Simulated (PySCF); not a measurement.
## Ionisation energy of Pu⁵⁴⁺ by level of theory

Pu⁵⁴⁺ [Kr] 4d4 (5D) → Pu⁵⁵⁺ [Kr] 4d3 (4F), as a difference of total energies. All numbers are calculated (PySCF 2.14, the spin-free X2C one-electron Hamiltonian (Gaussian nucleus), in an even-tempered Gaussian basis (18 s from 7.7 bohr⁻², ratio 2.5; 14 p from 10 bohr⁻², ratio 2.5; 8 d from 10 bohr⁻², ratio 2.5; 4 f from 43 bohr⁻², ratio 2.7; 3 g from 64 bohr⁻², ratio 2.7)). The calculations carry no spin-orbit coupling.

| method | ionisation energy (eV) |
| --- | --- |
| UHF | 3258.3 |
| BHandHLYP | 3259.3 |
| TPSSh | 3258.9 |

Spin-orbit coupling is strong in these open shells (close to jj coupling). The scalar numbers leave it out and a first-order estimate fails, so it can dominate the gap to the real levels.

Breit and QED terms and the two-electron picture change are absent.

For comparison: 3290 ± 5 eV (theoretical estimate listed by NIST; NIST Atomic Spectra Database, ionization energies).
